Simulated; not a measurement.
All-electron atom: Ra LXXXVII in [He].

Method: non-relativistic Kohn-Sham, LB94 model potential, spin-polarised, spherical densities, point nucleus; relativity is left out, which matters for an element this heavy; computed with a radial shooting solver on a logarithmic mesh with Libxc functionals.

Energy parts (hartree):
kinetic: 7683.3682
electron-nucleus: -15427.2310
Hartree: 109.5064
(The LB94 potential has no energy functional, so no total or exchange-correlation energy is given.)

Orbitals (lengths in bohr, moments of r in powers of bohr; r(max) is where P^2 peaks):
\begin{tabular}{lrrr}
orbital & occ. & eigenvalue (hartree) & r(max) \\ \hline
1s & 2 & -3809.609 & 0.01140 \\
2s & 0 & -946.2674 & 0.05999 \\
2p & 0 & -943.0499 & 0.04598 \\
\end{tabular}

The highest occupied level is 1s at -103665 eV. Summed over all electrons, <r^2> = 0.0007827 bohr^2, which gives a Langevin (diamagnetic) susceptibility term of -0.00062 x 10^-6 cm^3/mol. For comparison, the ionisation energy in NIST's Atomic Spectra Database is 116853.5 eV (theoretical). In exact Kohn-Sham theory the highest level is minus the ionisation energy, but local and semilocal functionals leave it too shallow, through self-interaction and a potential that decays too fast; potentials with the right tail come closer. The density falls to 0.001 e/bohr^3 at r = 0.11 bohr. The electron density at the nucleus is 4.303e+05 e/bohr^3.

Time and hardware: the run behind this took 0.07 s (wall time) on one thread (processor not recorded).
